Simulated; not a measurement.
Two isomers of C3H6OSi: A = `O=C1CC[SiH2]1`, B = `C1=C[SiH2]OC1`.

Program: an electronic-structure code. Geometries: PBE0-D4/def2-TZVP. ΔE: electronic, gas phase. CCSD(T)/CBS adds triple-zeta CCSD(T) − MP2 to the extrapolated MP2 energy (def2 sets, frozen cores). DFT in def2-TZVPP. B3LYP here is the variant with VWN-RPA as its local correlation; programs differ in this.

A:

Z-matrix (Å, degrees):
```
C
C 1 1.538
C 1 1.549 2 100.1
H 1 1.096 2 107.6 3 116.7
H 1 1.093 2 113.2 3 -124.6
O 2 1.193 1 128.9 3 162.1
Si 2 1.953 1 89.6 3 -14.3
H 3 1.089 1 114.8 2 136.7
H 3 1.092 1 111.7 2 -99.4
H 7 1.488 2 121.4 1 128.1
H 7 1.489 2 113.3 1 -99.0
```

B:

```xyz
11

C    -0.116   -0.961    0.653
C    -0.444   -0.967   -0.641
Si   -0.100    0.745   -1.257
O     0.435    1.311    0.209
C     0.403    0.326    1.220
H    -0.200   -1.821    1.313
H    -0.826   -1.850   -1.136
H     0.955    0.854   -2.301
H    -1.284    1.507   -1.736
H    -0.235    0.668    2.046
H     1.412    0.188    1.630
```

**Question.** Which isomer does CCSD(T)/CBS put lower? Give the gap. (An estimate is asked.)

**Answer.** The program gave: B, by 34.0 kcal/mol.

**Question.** Give E(B) − E(A) in kcal/mol with BLYP-D4, PBE-D4, CCSD/def2-TZVPP, HF/def2-TZVPP, LDA (SPW92), MP2/def2-TZVPP, B3LYP-D4. (Estimate.)

**Answer.** Computed: BLYP-D4 -28.7, PBE-D4 -26.1, CCSD/def2-TZVPP -34.1, HF/def2-TZVPP -38.2, LDA (SPW92) -29.6, MP2/def2-TZVPP -33.9, B3LYP-D4 -31.8. None reverses the order clearly.

**Question.** Does the order hold for the free energy at 298.15 K (harmonic terms from PBE0-D4)? (Estimate.)

**Answer.** The program gave: Yes: G(B) − G(A) = -31.5 kcal/mol.

Largest T1 diagnostic: 0.015.

Leaving LDA and LC-ωPBE aside and taking each functional with its dispersion term where it has one, the values, not all of them listed here, spread over 10.3 kcal/mol, from BHLYP-D4 to revPBE-D4. LDA lies −3.8 kcal/mol from PBE without D4. In def2-TZVPP, CCSD(T) changes the Hartree–Fock value by +5.2 kcal/mol (the triples alone add +1.1 kcal/mol) and MP2 changes it by +4.3 kcal/mol.

Wall-clock times of runs on species here (11 atoms): revPBE-D4/def2-TZVPP single point (2 runs), 1.4 to 1.9 s each; PBE-D4/def2-TZVPP single point (2 runs), 1.7 to 2.4 s each; BHLYP-D4/def2-TZVPP single point (2 runs), 1.7 to 2.6 s each; PBE0-D4/def2-TZVPP single point (2 runs), 1.9 to 2.6 s each; PBE0-D4/def2-TZVP relaxation (2 runs), 22 to 23 s each; PBE0-D4/def2-TZVP vibrational analysis (2 runs), 2.2 to 2.3 min each. They ran on 4 threads of Arm Neoverse V1 or virtual AMD Turin. The hosts were shared with other jobs. The program was a development build.
